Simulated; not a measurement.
Reaction (ligand exchange at the Sn–N bond): `C[N](C)[SnH2][OH]` + `O[SiH3]` → `[OH][SnH2][O][SiH3]` + `CNC`

Calculated with an electronic-structure code (gas phase, PBE0-D4/def2-TZVP geometries, no zero-point term in ΔE). CCSD(T)/CBS is the MP2 limit (def2-TZVPP, def2-QZVPP) plus CCSD(T) − MP2 in def2-TZVPP, frozen cores. Functionals use def2-TZVPP. B3LYP here is the variant with VWN-RPA as its local correlation; programs differ in this. Elements past krypton have def2 core potentials. For Sn outer-core shells are correlated without core-valence functions, which leaves a few kJ/mol of doubt a bond. Each species was taken in one conformer, which may not be the lowest.

```json
{"level": "PBE-D4", "ΔE (kJ/mol)": "-46.1", "difference from CCSD(T)/CBS": "2.5"}
{"level": "r2SCAN-D4", "ΔE (kJ/mol)": "-52.4", "difference from CCSD(T)/CBS": "-3.8"}
{"level": "PBE0-D4", "ΔE (kJ/mol)": "-48.7", "difference from CCSD(T)/CBS": "-0.1"}
{"level": "B3LYP-D4", "ΔE (kJ/mol)": "-52.3", "difference from CCSD(T)/CBS": "-3.7"}
{"level": "ωB97X-V", "ΔE (kJ/mol)": "-53.3", "difference from CCSD(T)/CBS": "-4.7"}
{"level": "ωB97M-V", "ΔE (kJ/mol)": "-51.4", "difference from CCSD(T)/CBS": "-2.8"}
{"level": "B2PLYP", "ΔE (kJ/mol)": "-54.4", "difference from CCSD(T)/CBS": "-5.8"}
{"level": "PBE", "ΔE (kJ/mol)": "-49.3", "difference from CCSD(T)/CBS": "-0.7"}
{"level": "r2SCAN", "ΔE (kJ/mol)": "-53.4", "difference from CCSD(T)/CBS": "-4.8"}
{"level": "PBE0", "ΔE (kJ/mol)": "-51.6", "difference from CCSD(T)/CBS": "-3.0"}
{"level": "B3LYP", "ΔE (kJ/mol)": "-57.5", "difference from CCSD(T)/CBS": "-8.9"}
{"level": "HF/def2-TZVPP", "ΔE (kJ/mol)": "-70.3", "difference from CCSD(T)/CBS": "-21.7"}
{"level": "MP2/def2-TZVPP", "ΔE (kJ/mol)": "-44.7", "difference from CCSD(T)/CBS": "3.9"}
{"level": "SCS-MP2/def2-TZVPP", "ΔE (kJ/mol)": "-50.4", "difference from CCSD(T)/CBS": "-1.8"}
{"level": "CCSD/def2-TZVPP", "ΔE (kJ/mol)": "-51.3", "difference from CCSD(T)/CBS": "-2.7"}
{"level": "CCSD(T)/def2-TZVPP", "ΔE (kJ/mol)": "-48.5", "difference from CCSD(T)/CBS": "0.1"}
{"level": "HF/def2-QZVPP", "ΔE (kJ/mol)": "-71.8", "difference from CCSD(T)/CBS": "-23.2"}
{"level": "MP2/def2-QZVPP", "ΔE (kJ/mol)": "-45.3", "difference from CCSD(T)/CBS": "3.3"}
{"level": "SCS-MP2/def2-QZVPP", "ΔE (kJ/mol)": "-51.0", "difference from CCSD(T)/CBS": "-2.4"}
{"level": "HF/CBS(def2)", "ΔE (kJ/mol)": "-72.0", "difference from CCSD(T)/CBS": "-23.4"}
{"level": "MP2/CBS(def2)", "ΔE (kJ/mol)": "-44.8", "difference from CCSD(T)/CBS": "3.8"}
{"level": "CCSD/CBS(def2)", "ΔE (kJ/mol)": "-51.4", "difference from CCSD(T)/CBS": "-2.8"}
{"level": "CCSD(T)/CBS", "ΔE (kJ/mol)": "-48.6", "difference from CCSD(T)/CBS": "0"}
```

Largest T1 diagnostic among the species: 0.014.

In def2-TZVPP, CCSD(T) changes the Hartree–Fock value by +21.8 kJ/mol (the triples alone add +2.8 kJ/mol) and MP2 changes it by +25.6 kJ/mol. The D4 term adds +5.2 kJ/mol with B3LYP and +2.8 kJ/mol with PBE0; it sums over pairs of atoms, weighted by their polarisabilities, and B3LYP, whose exchange is more repulsive, gets the larger term.

CCSD(T)/CBS has its own doubt, a few kJ/mol and more with outer-core shells, so smaller differences from it don't rank the levels.

Wall times of runs on species here (6 to 14 atoms): PBE0-D4/def2-TZVPP single point (4 runs), 1 to 2.7 s each on 2 to 4 threads, plus one NVIDIA H100 GPU for one of the runs; B3LYP-D4/def2-TZVPP single point (4 runs), 1.2 to 3.9 s each on 2 to 4 threads, plus one NVIDIA H100 GPU for one of the runs; wB97X-V/def2-TZVPP single point (4 runs), 2.2 to 7 s each on 2 to 4 threads, plus one NVIDIA H100 GPU for one of the runs; B97M-V/def2-TZVPP single point (3 runs), 3.5 to 8 s each on 2 to 4 threads; PBE0-D4/def2-TZVP relaxation (4 runs), 6 to 53 s each on 2 to 4 threads, plus one NVIDIA H100 GPU for one of the runs; PBE0-D4/def2-TZVP vibrational analysis (3 runs), 22 s to 1.9 min each on 2 to 4 threads. They ran on AMD EPYC 7R13 or Arm Neoverse V2 (where recorded). Some hosts and some GPUs were shared, and the program was a development build.
